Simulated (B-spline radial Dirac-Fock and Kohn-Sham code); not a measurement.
The L3-M23M23 Auger spectrum of Pa³⁺

System: protactinium as Pa³⁺, [Rn] 5f2.

Calculated with a radial atomic solver, using ΔSCF Dirac-Fock with Breit, self-energy and vacuum polarisation, finite nucleus, configuration average. The two-hole levels come from diagonalising the Coulomb interaction among the jj configurations; intensities are independent-particle Coulomb rates. Kinetic energies are from the vacuum level. The model has no electron correlation. Open outer shells are spectators and are not coupled to the holes.

```
kinetic energy (eV)  J  leading jj holes (weight)  leading LS term (weight)
             6574.7  0                M2M2 (1.00)                ³P0 (0.65)
             7417.0  2                M2M3 (1.00)                ¹D2 (0.68)
             7429.2  1                M2M3 (1.00)                ³P1 (1.00)
             8234.9  0                M3M3 (1.00)                ¹S0 (0.65)
             8259.2  2                M3M3 (1.00)                ³P2 (0.68)
```

The intensity is shared as follows: 8259.2 eV 40.4 %, 7417.0 eV 32.7 %, 7429.2 eV 14.4 %, 8234.9 eV 12.5 %, 6574.7 eV 0.0 %.

The strongest line, by its leading LS label ³P2, lies at 8259.2 eV. The mean weight of the leading component is 1.00 in jj and 0.73 in LS coupling, so jj labels describe these levels better.
